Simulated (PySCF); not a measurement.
Compound: 1,2,3-tricyanobenzene, C₉H₃N₃.
SMILES with atom numbers: `[N:1]#[C:2][c:3]1[cH:4][cH:5][cH:6][c:7]([C:8]#[N:9])[c:10]1[C:11]#[N:12]` (hydrogens: H13 on C4; H14 on C5; H15 on C6)

Geometry (PBE0-D3(BJ)/def2-SVP, Å), atoms numbered from 1 in this order:
```xyz
15
C9H3N3 angstrom
N     -0.0283    3.7483   -0.1542
C     -0.1512    2.5987   -0.0837
C     -0.3368    1.1824    0.0059
C     -1.6150    0.6695    0.2567
C     -1.8136   -0.7040    0.3453
C     -0.7445   -1.5790    0.1863
C      0.5409   -1.0838   -0.0641
C      1.6296   -1.9996   -0.2213
N      2.4916   -2.7644   -0.3387
C      0.7567    0.3068   -0.1577
C      2.0650    0.8211   -0.4153
N      3.1254    1.2372   -0.6256
H     -2.4482    1.3627    0.3813
H     -2.8129   -1.0970    0.5410
H     -0.8918   -2.6578    0.2544
```

Method: TDDFT CAM-B3LYP/def2-SVPD, vertical, gas phase, core orbitals frozen in the response (PySCF).

Transition dipole moments from the ground state, in atomic units and in the frame of the coordinates above (overall signs are arbitrary), for the states with f of 0.002 or more among the lowest 10:

```csv
state,E (eV),μx,μy,μz
S1,4.761,-0.106,0.273,0.008
S2,5.201,-0.383,-0.151,0.077
S3,5.812,-0.780,2.011,0.060
S4,5.935,-1.750,-0.690,0.343
S9,7.122,-0.421,-0.166,0.081
S10,7.204,-0.026,-0.003,-0.131
```

(1) What oscillator strength does each state have?

(2) Label these states by symmetry in C2v.

(3) All atoms lie in one plane. Which transitions are polarised in it and which across it?

(4) What angle do the transition dipoles of S3 and S9 make?

(5) How is the summed strength of these states shared among x, y and z?

(6) What peak molar absorption coefficient would the strongest computed level give as a lone Gaussian band 0.3 eV wide at half height?

## Answers

(1) f = (2/3) ΔE |μ|² with ΔE in hartree (27.2114 eV).

```tsv
state	|μ|² (au)	|μ| (D)	f
S1	0.086	0.75	0.010
S2	0.175	1.06	0.022
S3	4.659	5.49	0.663
S4	3.656	4.86	0.532
S9	0.211	1.17	0.037
S10	0.018	0.34	0.003
```

(2) From a totally symmetric ground state, an allowed state transforms like the component of the dipole operator along its μ. Polarised along the twofold axis, so A1: S2, S4 and S9. Polarised across the twofold axis, so B1 or B2: S1, S3 and S10. Which of B1 and B2 hangs on the choice of axes; S1 and S3 take one label and S10 the other.

(3) In the plane: S1, S2, S3, S4 and S9. Perpendicular: S10. 

(4) |cos θ| = |μa·μb| / (|μa| |μb|) = 0.00, so θ ≈ 90° (taken between 0 and 90°, since the signs are arbitrary).

(5) (2/3) Σ ΔE μα² gives 0.583 for x, 0.662 for y and 0.023 for z, 1.267 in all.

(6) ε(max) = 2.175×10⁸ f / FWHM, with the width in cm⁻¹. S3: 2.175×10⁸ × 0.6634 / 2420 ≈ 60000 L mol⁻¹ cm⁻¹.

The TDDFT CAM-B3LYP/def2-SVPD run behind this (15 atoms in its input) took 29 s of wall time on 2 threads of AMD EPYC 9R45, with a peak memory of 1.7 GiB. The host was shared, so the time is rough.
